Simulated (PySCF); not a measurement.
## A computed series M(HCOO)3

Computed with PySCF 2.14.0, PBE, def2-SVP on the ligands, density fitting, scalar-relativistic core potentials, no spin-orbit coupling, vacuum. Each member is relaxed from one template within its symmetry. Distances are means of the shortest metal–ligand contacts, charges and spins Mulliken's; removal energies are rigid, with the ligand's formal charge and no counterpoise, so too large; for an anion taken off a cation in vacuum most of it is the attraction of opposite charges, and multiply charged cations can part far more cheaply with an electron moved from ligand to metal. lcecp potentials hold a fixed number of 4f electrons in the core, out of states, spins and gaps.

**Question.** Order these by the M–HCOO distance, lowest first.
A. Ac, Stuttgart RSC 1997 with ECP60
B. Er, lcecp-1-SVP with ECP57
C. Yb, lcecp-1-SVP with ECP59

**Answer.** C (2.291), B (2.313), A (2.544).

**Question.** What else do they give?

**Answer.** 
```
metal             basis on the metal  point group  M–HCOO (Å)  charge on M (e)  removal of one HCOO (eV)  strongest infrared band, degenerate modes summed (cm⁻¹)  unstable modes (below −25 cm⁻¹)
   Er         lcecp-1-SVP with ECP57           D3       2.313             0.95                      9.59                                                     1583                                0
   Yb         lcecp-1-SVP with ECP59           D3       2.291             0.93                      9.68                                                     1585                                0
   Ac  Stuttgart RSC 1997 with ECP60           D3       2.544             0.99                      8.89                                                     1577                                0
```

Moved off a saddle point of the template and relaxed again: Er, Yb, Ac. One start shape was tried for each, so a minimum needn't be the lowest isomer.

Cost: 12 timed runs behind this (inputs of 13 atoms) took 3.1 s to 4.3 min of wall time each (median 55 s), on 4 threads of AMD EPYC 7R43 (Zen 3) or Arm Neoverse V1. The hosts were shared with other jobs.
